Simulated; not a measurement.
The numbers below are computed, except where a source is named.
Species: Ne4+. Configuration: [He] 2s2 2p2.

Code: a radial shooting solver on a logarithmic mesh with Libxc functionals. Model: scalar-relativistic Kohn-Sham, PBE, spin-polarised, spherical densities, finite nucleus; open shells are filled with parallel spins first; Fermi nuclear charge, rms radius 3.0055 fm.

Energy parts (hartree):
| part | energy |
|---|---|
| total | -120.76959 |
| kinetic | 120.88797 |
| electron-nucleus | -267.77427 |
| Hartree | 35.72732 |
| exchange-correlation | -9.61061 |

Orbitals (lengths in bohr, moments of r in powers of bohr; <r^-3> diverges for s and p1/2; r(max) is where P^2 peaks; r(90%) holds 90 % of the orbital's charge):
| orbital | occ. | eigenvalue (hartree) | <r> | r(90%) | r(max) | <r^-3> |
|---|---|---|---|---|---|---|
| 1s up | 1 | -35.02949 | 0.1578 | 0.282 | 0.1026 | - |
| 1s down | 1 | -34.92658 | 0.1574 | 0.281 | 0.1025 | - |
| 2s up | 1 | -4.90835 | 0.7588 | 1.18 | 0.6278 | - |
| 2s down | 1 | -4.66745 | 0.7718 | 1.20 | 0.6341 | - |
| 2p up | 2 | -4.11588 | 0.7004 | 1.15 | 0.5351 | 18.79 |
| 2p down | 0 | -3.85800 | 0.7177 | 1.18 | 0.5439 | 18.16 |
| 3s up | 0 | -1.54681 | 2.054 | 2.99 | 1.890 | - |

The highest occupied level is 2p up at -112.00 eV. The spin density at the nucleus is -0.145 e/bohr^3 (1s -1.186, 2s 1.041). Summed over all electrons, <r^2> = 2.658 bohr^2, which gives a Langevin (diamagnetic) susceptibility term of -2.1 x 10^-6 cm^3/mol. The density falls to 0.001 e/bohr^3 at r = 2.00 bohr. For comparison, the ionisation energy in NIST's Atomic Spectra Database is 126.25 eV (measured). In exact Kohn-Sham theory the highest level is minus the ionisation energy, but local and semilocal functionals leave it too shallow, through self-interaction and a potential that decays too fast; potentials with the right tail come closer. The electron density at the nucleus is 662.6 e/bohr^3 (large components only).

Cost: the calculation behind this took 0.08 s on one thread (processor not recorded).
